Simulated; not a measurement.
Reactions of `[NH2][AlH][GaH2]`.

Calculated with an electronic-structure code (gas phase, PBE0-D4/def2-TZVP geometries, no zero-point term in ΔE). CCSD(T)/CBS adds triple-zeta CCSD(T) − MP2 to the extrapolated MP2 energy (def2 sets, frozen cores). This one scheme is used for every species. DFT in def2-TZVPP. For Br, Ga outer-core shells are correlated without core-valence functions, which leaves a few kJ/mol of doubt a bond. Scalar relativity is left out up to krypton. Each species was taken in one conformer, which may not be the lowest. Close contacts that the SMILES don't draw, and that count in the energies: Ga···O 2.20 Å in `O[Si](O)(O)[O][GaH2]`.

```json
{"reaction": "`[NH2][AlH][GaH2]` + `F[SiH2]N[SiH3]` → `F[SiH2][N]([SiH3])[GaH2]` + `[NH2][AlH2]`", "ωB97X-V (eV)": "-0.45", "PBE0-D4 (eV)": "-0.34"}
{"reaction": "`[NH2][AlH][GaH2]` + `BS` → `B[S][AlH][NH2]` + `[GaH3]`", "ωB97X-V (eV)": "-0.82", "PBE0-D4 (eV)": "-0.75"}
{"reaction": "`[NH2][AlH][GaH2]` + `O[Si](O)(O)O` → `O[Si](O)(O)[O][GaH2]` + `[NH2][AlH2]`", "ωB97X-V (eV)": "-0.83", "PBE0-D4 (eV)": "-0.66"}
{"reaction": "`[NH2][AlH][GaH2]` + `O[SiH3]` → `[NH2][AlH][SiH2]O` + `[GaH3]`", "ωB97X-V (eV)": "0.29", "PBE0-D4 (eV)": "0.29"}
{"reaction": "`[NH2][AlH][GaH2]` + HBr → `[GaH2][Br]` + `[NH2][AlH2]`", "ωB97X-V (eV)": "-1.29", "PBE0-D4 (eV)": "-1.19"}
{"reaction": "`[NH2][AlH][GaH2]` + `O[SiH3]` → `[SiH3][O][GaH2]` + `[NH2][AlH2]`", "ωB97X-V (eV)": "-0.72", "PBE0-D4 (eV)": "-0.55"}
{"reaction": "`[NH2][AlH][GaH2]` + `BO` → `B[O][AlH][NH2]` + `[GaH3]`", "ωB97X-V (eV)": "-1.20", "PBE0-D4 (eV)": "-1.04"}
{"reaction": "`[NH2][AlH][GaH2]` + `C=N` → `C=[N][AlH][NH2]` + `[GaH3]`", "ωB97X-V (eV)": "-0.49", "PBE0-D4 (eV)": "-0.38"}
{"reaction": "`[NH2][AlH][GaH2]` + `C=C=N` → `N=C=[CH][GaH2]` + `[NH2][AlH2]`", "ωB97X-V (eV)": "-0.20", "PBE0-D4 (eV)": "-0.14"}
{"reaction": "`[NH2][AlH][GaH2]` + `O[SiH](S)Cl` → `S[SiH](Cl)[O][GaH2]` + `[NH2][AlH2]`", "ωB97X-V (eV)": "-0.79", "PBE0-D4 (eV)": "-0.63"}
```

Task: Give the CCSD(T)/CBS values in the same order. (Best estimate.)

Result: the program gave: -0.49, -0.81, -0.80, 0.36, -1.24, -0.68, -1.16, -0.43, -0.22, -0.77 eV.

Largest T1 diagnostic: 0.015, for `N=C=[CH][GaH2]`.

Wall times of runs on species here (2 to 12 atoms): PBE0-D4/def2-TZVPP single point (22 runs), 0.5 to 14 s each on 2 to 4 threads, plus one NVIDIA H100 GPU for 2 of the runs; wB97X-V/def2-TZVPP single point (22 runs), 1.1 to 17 s each on 2 to 4 threads, plus one NVIDIA H100 GPU for 2 of the runs; PBE0-D4/def2-TZVP relaxation (22 runs), 2.3 s to 3 min each on 2 to 4 threads, plus one NVIDIA H100 GPU for 3 of the runs; PBE0-D4/def2-TZVP vibrational analysis (21 runs), 3.5 s to 4.1 min each on 2 to 4 threads, plus one NVIDIA H100 GPU for 2 of the runs. They ran on various AMD EPYC and Arm Neoverse processors (where recorded). Some hosts and some GPUs were shared with other jobs. The program was a development build.
